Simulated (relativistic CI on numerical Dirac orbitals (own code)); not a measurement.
Radial Dirac CI calculation of Ac⁶⁺: levels, rates and radial parameters.

Command:

```sh
python run_levels.py task.json out
```

Input:

```
atom Ac  Z=89  charge=6  electrons=83
nucleus A=227  rms_radius_fm=5.6697
hamiltonian dirac-coulomb  breit=on  qed=on  c_scale=1
orbitals kli  potential=per-configuration
slater_scale 1
correlation none
mixing on
configurations
  [Xe] 4f14 5d10 6s2 6p3
  [Xe] 4f14 5d10 6s 6p4
  [Xe] 4f14 5d10 6s2 6p2 6d
  [Xe] 4f14 5d10 5f2 6s2 6p
  [Xe] 4f14 5d10 5f 6s2 6p2
  [Xe] 4f14 5d10 6p5
  [Xe] 4f14 5d10 6s2 6p 6d2
  [Xe] 4f14 5d10 6s2 6p2 6f
  [Xe] 4f14 5d10 6s 6p3 6d
  [Xe] 4f14 5d10 6s2 6p2 7s
  [Xe] 4f14 5d10 5f 6s2 6p 6d
  [Xe] 4f14 5d10 6s2 6p2 6g
  [Xe] 4f14 5d10 6s2 6p2 7p
  [Xe] 4f14 5d10 5f2 6p3
  [Xe] 4f14 5d10 5f 6s 6p3
  [Xe] 4f14 5d10 6s 6p3 6f
  [Xe] 4f14 5d10 6s2 6p 6f2
  [Xe] 4f14 5d10 6p3 6d2
  [Xe] 4f14 5d10 5f2 6s 6p2
  [Xe] 4f14 5d10 6s2 6p2 7d
  [Xe] 4f14 5d10 6s2 6p2 8s
  [Xe] 4f14 5d10 5g2 6s2 6p
  [Xe] 4f14 5d10 5f 6p4
  [Xe] 4f14 5d10 5f 6s2 6p 6f
  [Xe] 4f14 5d10 5f 6s 6p2 6d
  [Xe] 4f14 5d10 5f 6s2 6p 7s
  [Xe] 4f14 5d10 6s 6p3 6g
  [Xe] 4f14 5d9 5f 6s2 6p3
  [Xe] 4f14 5d10 5f 5g 6s2 6p
  [Xe] 4f14 5d10 6s2 6p 6d 6f
  [Xe] 4f14 5d10 6s 6p2 6d2
  [Xe] 4f14 5d10 6s2 6p2 8p
  [Xe] 4f14 5d10 5g 6s2 6p2
  [Xe] 4f14 5d10 6s2 6p 6g2
  [Xe] 4f14 5d10 6p4 7s
  [Xe] 4f14 5d10 6s 6p3 7s
  [Xe] 4f14 5d10 6p4 6d
  [Xe] 4f14 5d10 6s2 6p 6f 7s
  [Xe] 4f14 5d8 6s2 6p5
  [Xe] 4f14 5d10 6s 6p2 6d 7s
end
```

Hardware: one thread of Neoverse-V1, on a shared host. Rates were computed among at most 200 levels.

Task: How large is the problem, and how long does it take?

Result: 3554 determinants at the lowest M give 3554 levels; 355 SCF iterations in all; about 6.4 s of CPU and 0.17 GiB at the peak.
